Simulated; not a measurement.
Al(NMe2)3 (C₆H₁₈AlN₃), relaxed as a singlet with RKS r2SCAN-D4/def2-SVP, starting from the GFN2-xTB geometry. Force threshold 0.03 eV/Å.

Start:

```tsv
atom	x (Å)	y (Å)	z (Å)
Al1	-0.0031	0.0031	-0.0028
N2	-1.7845	0.2792	0.0247
C3	-2.6198	0.0383	1.1848
C4	-2.5514	0.7679	-1.1039
H5	-3.1154	0.9609	1.5145
H6	-2.0004	-0.3332	2.0005
H7	-3.4011	-0.7022	0.9688
H8	-1.8821	0.9312	-1.9479
H9	-3.3203	0.0435	-1.4025
H10	-3.0573	1.7132	-0.8661
N11	1.0528	0.9874	-1.0830
C12	2.3005	0.5085	-1.6442
C13	0.7575	2.3449	-1.4959
H14	2.2683	0.5138	-2.7415
H15	2.4754	-0.5129	-1.3074
H16	3.1477	1.1334	-1.3316
H17	-0.1903	2.6542	-1.0567
H18	1.5404	3.0391	-1.1631
H19	0.6833	2.4237	-2.5886
N20	0.7279	-1.2621	1.0536
C21	0.0430	-2.4712	1.4640
C22	2.0703	-1.1882	1.5952
H23	0.5784	-3.3654	1.1196
H24	-0.9578	-2.4791	1.0333
H25	-0.0418	-2.5331	2.5571
H26	2.5395	-0.2624	1.2635
H27	2.0548	-1.1975	2.6932
H28	2.6854	-2.0348	1.2624
```

```csv
step,energy (eV),largest force component (eV/Å),SCF passes
1,-17567.0262,0.653,20
2,-17567.0993,0.300,20
3,-17567.1084,0.082,20
4,-17567.1089,0.007,20
```

Force components are those of the run's own axes.

End:

```xyz
28

Al   -0.001    0.001   -0.001
N    -1.771    0.277    0.024
C    -2.604    0.021    1.178
C    -2.524    0.780   -1.103
H    -3.130    0.937    1.521
H    -2.001   -0.349    2.024
H    -3.390   -0.737    0.970
H    -1.866    0.951   -1.970
H    -3.316    0.070   -1.422
H    -3.032    1.741   -0.874
N     1.045    0.980   -1.076
C     2.298    0.507   -1.621
C     0.732    2.329   -1.494
H     2.295    0.513   -2.732
H     2.502   -0.526   -1.297
H     3.159    1.134   -1.302
H    -0.220    2.666   -1.054
H     1.516    3.051   -1.183
H     0.640    2.416   -2.598
N     0.724   -1.255    1.049
C     0.026   -2.449    1.472
C     2.072   -1.188    1.568
H     0.549   -3.373    1.143
H    -0.992   -2.480    1.051
H    -0.067   -2.514    2.577
H     2.572   -0.261    1.242
H     2.089   -1.200    2.679
H     2.696   -2.042    1.231
```

By distances, no bond broke or formed. The bond that changes most is C21–H23, from 1.10 to 1.11 Å (atoms count from 1).

No frequencies were taken in this run, so the end may be a saddle point.

Hardware: 2 threads of AMD EPYC 7R13 on a shared host and a share (18 GiB) of an NVIDIA H100 80GB HBM3. Wall time 9.5 s, peak host memory 0.91 GiB.
